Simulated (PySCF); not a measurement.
NICS in one family of compounds.

Definitions: NICS(0) = −σiso at the ring centroid; NICS(1) = −σiso and NICS(1)zz = −σzz at ±1 Å along the ring normal z. Level: GIAO PBE0/pcSseg-1 (PySCF, non-relativistic, gas phase) on the GFN2-xTB geometries, one conformer each. Atom numbers follow the mapped SMILES.

Problem. Order these rings by mean NICS(1)zz, lowest (most negative) first (ppm).
A. ring C5–C6–C7–C8–C9–N10 in `[SiH3:1][C:2](=[C:3]=[S:4])[c:5]1[cH:6][cH:7][cH:8][cH:9][n:10]1`
B. ring C5–C6–C7–N8–C9–C10 in `[SiH3:1][C:2](=[C:3]=[S:4])[c:5]1[cH:6][cH:7][n:8][cH:9][cH:10]1`
C. ring N5–C6–C7–C8–C9 in `[SiH3:1][C:2](=[C:3]=[S:4])[N:5]1[CH2:6][CH2:7][CH2:8][CH2:9]1`

Solution. B (-25.7), A (-24.6), C (-4.2).

```csv
SMILES,ring,NICS(0),NICS(1),NICS(1)zz,HOMA,rms pucker (Å),ring atoms with four or more neighbours
[SiH3]C(=C=S)c1ccncc1,6-membered ring with N; formal bonds all aromatic,-6.5,-10.4,-25.7,0.98,0.00,0
[SiH3]C(=C=S)c1ccccn1,6-membered ring with N; formal bonds all aromatic,-6.5,-10.1,-24.6,0.99,0.00,0
[SiH3]C(=C=S)N1CCCC1,5-membered ring with N; formal bonds all single,-7.5,-3.6,-4.2,–,0.17,4
```

NICS(0) gives another order. The isotropic NICS(1) gives the same order. HOMA uses Krygowski's 1993 parameters; it is left out where a ring has a four-coordinate atom, a triple bond, no multiple bond or a kind of bond without parameters. NICS(1) and NICS(1)zz are means over the two faces.

Timing: 3 timed runs behind this (PBE0/pcSseg-1 NMR shielding; inputs of 17 to 20 atoms) took 24 to 53 s of wall time each, on one thread of AMD EPYC 9R45 or Arm Neoverse V2. The hosts were shared, so the times are rough.
